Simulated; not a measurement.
Reaction (ligand exchange at a B–S bond): `BSC` + `C=CCN` → `BNCC=C` + CH₃SH

Calculated with an electronic-structure code (gas phase, PBE0-D4/def2-TZVP geometries, no zero-point term in ΔE). CBS: MP2 limit from def2 TZ/QZ plus the TZ coupled-cluster correction, frozen cores. This one scheme is used for every species. Each species was taken in one conformer, which may not be the lowest.

```tsv
species	CCSD(T)/CBS(def2) energy (Eh)
`BSC`	-463.64092
`C=CCN`	-173.03981
`BNCC=C`	-198.47355
CH₃SH	-438.22835
```

(1) Work out ΔE.

Largest T1 diagnostic among the species: 0.014.

## Answers

(1) ΔE = (-198.47355) + (-438.22835) − (-463.64092) − (-173.03981) = -0.02117 Eh = -13.3 kcal/mol.

From BLYP to BHLYP (50 % exact exchange), in def2-TZVPP and without D4, ΔE moves by −1.0 kcal/mol. At CCSD(T), def2-SVP lies −2.6 kcal/mol from the extrapolated value and def2-TZVPP −0.3 kcal/mol.

Wall-clock times of runs on species here: PBE0-D4/def2-TZVP vibrational analysis (4 runs), 7.5 s to 2.8 min each. They ran on 2 to 4 threads of Arm Neoverse V1 or Intel Xeon 6975P-C (where recorded). Some shared hosts; development build.
